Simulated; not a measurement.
C4H4, drawn as SMILES `C#C[C]C` (charge 0, multiplicity 1). In the relaxed singlet geometry below the triple bond has shifted: the bent carbene centre is the terminal CH carbon, as in H–C–C≡C–CH3.

Cartesian coordinates (Å):
SMILES as drawn: C#C[C]C
```xyz
8

C      2.5675     0.1438    -0.2559
C      1.2337     0.0766    -0.1683
C      0.0044    -0.0424    -0.2307
C     -1.4227    -0.1735    -0.3631
H      3.0527     0.5160     0.6541
H     -1.9389    -0.2863     0.5936
H     -1.7073    -0.9882    -1.0353
H     -1.7894     0.7539    -0.8203
```
Charge 0, multiplicity 1.

Question: Give the natural occupations of the active orbitals, the CASSCF energy and the corrected energy for the program with frozen-core SC-NEVPT2@CASSCF(6e,6o)/cc-pVTZ // B3LYP-D3(BJ)/def2-TZVP.

Answer: 
The natural occupations comes out as 1.96, 1.92, 1.90, 0.12, 0.07, 0.04, the CASSCF energy is -153.7568 Ha and the corrected energy is -154.2759 Ha.
